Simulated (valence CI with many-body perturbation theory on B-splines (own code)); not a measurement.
# No30+: one-electron terms

Method: valence CI with perturbative core correlation (CI+MBPT): four valence electrons over a frozen Dirac-Fock core [Xe] 4f14, a basis of 9 s, 9 p, 10 d, 8 f, 5 g, 3 h, 1 i functions for each j, with the one-electron correlation potential Σ1, the two-electron term Σ2, the three-electron term Σ3, Breit, model QED; selected CI, second order for the rest (own B-spline code, finite nucleus).

The last digits are not significant, and no measured levels were compared; by estimate large intervals hold to a few tenths of a per cent, small ones and those within an open d or f shell to about a per cent. Only levels of the ground parity were solved; by the run's estimate the other parity begins above the list, which can be wrong where configurations are misplaced.

These are the spectroscopic orbitals of the CI (the correlating ones are not listed), shaped by the core and the other valence electrons. h is the expectation value of the core's Dirac-Fock operator, without the valence repulsion; Σ1 is computed up to l = 3 at one energy for each symmetry, that of its lowest orbital but kept below the first core excitation, so for empty shells it is not the orbital's own correlation shift; Breit and QED include the response of the core.

```
Orbital  h (hartree)  Σ1 (cm⁻¹)  Breit (cm⁻¹)  QED (cm⁻¹)  ⟨r⟩ (bohr)
  6s1/2      -29.756     -15429          4911        3956      0.9029
  7s1/2      -19.595      -6091          2609        2105       1.370
  8s1/2       -13.92      -3198          1525        1252       1.933
  6p1/2      -28.167     -14791          7402         536      0.9304
  7p1/2      -18.726      -6184          4035         297       1.409
  8p1/2      -13.391      -3316          2363         180       1.986
  6p3/2      -26.031     -10523          3240         659       1.013
  7p3/2      -17.568      -4795          1840         376       1.505
  8p3/2      -12.688      -2673          1323         232       2.099
  5d3/2      -38.405     -20394          6103        -763      0.6178
  6d3/2      -23.553      -9579          2753        -253       1.059
  7d3/2       -16.17      -4786          1540        -136       1.584
  5d5/2       -37.55     -18719          3539        -352      0.6344
  6d5/2      -23.153      -9458          1696       -85.5       1.079
  7d5/2      -15.945      -4761           989       -43.5       1.608
  5f5/2      -31.195     -35213          1105        -660      0.6759
  6f5/2       -20.18     -10315           665        -266       1.160
  5f7/2      -30.982     -30525         -33.4        -501      0.6827
  6f7/2      -20.069      -9814           122        -195       1.167
  5g7/2      -25.064                     -514        -321      0.7284
  5g9/2      -25.042                     -926        -286      0.7303
```

Among the shells of the start configuration 5d4, Σ1 is largest in size for 5d3/2, where it is 0.24 % of h.

Lowest root of each symmetry, sizes in configuration state functions:

```tsv
J	Parity	Roots	Reference	Variational	Second order	Change by selected CI (cm⁻¹)	Change by second order (cm⁻¹)
0	even	5	23	8583	74331	-11861	-3
1	even	4	54	17316	165016	-9984	-8
2	even	8	80	25980	311021	-11474	-16
3	even	6	85	24754	312537	-11499	-25
4	even	7	80	25484	393907	-10614	-27
5	even	2	61	21564	289582	-9323	-20
6	even	2	43	18181	219759	-9044	-17
```

Time and hardware: the calculation behind this took 2.3 min of wall time on one thread of Arm Neoverse V2. The host was shared, so the time is rough.
